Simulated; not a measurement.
**One elementary step**

Start structure (CH7AlClN, singlet), relaxed at PBE0-D4/def2-TZVP:

```
11
angstrom
Al -0.0208 0.6470 0.1425
N 1.7152 0.5677 0.4352
C -0.8908 -0.1929 -1.3704
Cl -1.1189 1.8596 1.4743
H -0.1423 -1.5126 1.6353
H -0.8834 -1.4081 1.6831
H 2.3745 0.0722 -0.1420
H 2.1896 1.0395 1.1875
H -1.8435 -0.6422 -1.0783
H -1.1103 0.5430 -2.1498
H -0.2693 -0.9733 -1.8173
```

The step: CH₅AlClN ([CH3][Al]([NH2])[Cl]) + H₂ → CH₄AlCl ([CH3][AlH][Cl]) + NH₃ (still joined by a long Al–N bond); bonds formed: Al1–H6, N2–H5; bonds broken: H5–H6; bonds weakened to dative contacts: Al1–N2. Computed with an electronic-structure code (basis: def2-TZVPP and def2-QZVPP); correlated methods freeze the cores. Extrapolation: Hartree–Fock as exp(−7.88 √X), correlation as X^−2.97. Energies below are by CCSD(T) at an estimated basis limit (MP2 extrapolated from triple and quadruple zeta, plus CCSD(T) − MP2 in triple zeta).

(1) What are the electronic barrier and the energy of the step, from the start structure to the end structure? (Judge from chemistry; the value comes from the calculation.)

The T1 diagnostic stays at or below 0.010.

Results:

(1) Computed: Barrier 22.37 kcal/mol; step energy -10.87 kcal/mol (downhill); reverse barrier, their difference, 33.24 kcal/mol. Barrier and step energy count from the start structure, the reverse barrier from the end structure.

The saddle point: One imaginary mode of 1235i cm⁻¹.
| pair | start (Å) | saddle (Å) | end (Å) |
| --- | --- | --- | --- |
| Al1–H6 | 2.71 | 1.81 | 1.59 |
| N2–H5 | 3.04 | 1.40 | 1.02 |
| Al1–N2 | 1.76 | 1.89 | 2.04 |
| H5–H6 | 0.75 | 1.01 | 3.08 |

Zero-point energy (harmonic, PBE0-D4): ZPE is 47.23 kcal/mol at the start and 48.69 kcal/mol at the saddle, so the barrier goes from 22.37 to 23.84 kcal/mol.

Labels in which every atom is bracketed show which atoms are joined, not bond orders.

For scale, one of the runs: CCSD(T)/def2-TZVPP, 244 basis functions, launched by `dft run in.yaml --threads 4 --pin off --events-out ev --progress --plain --max-ram 9574MiB`. Time: 100 s of wall clock on 4 CPU threads of an Arm Neoverse V1; the host was shared. Peak host memory: 4.6 GiB.
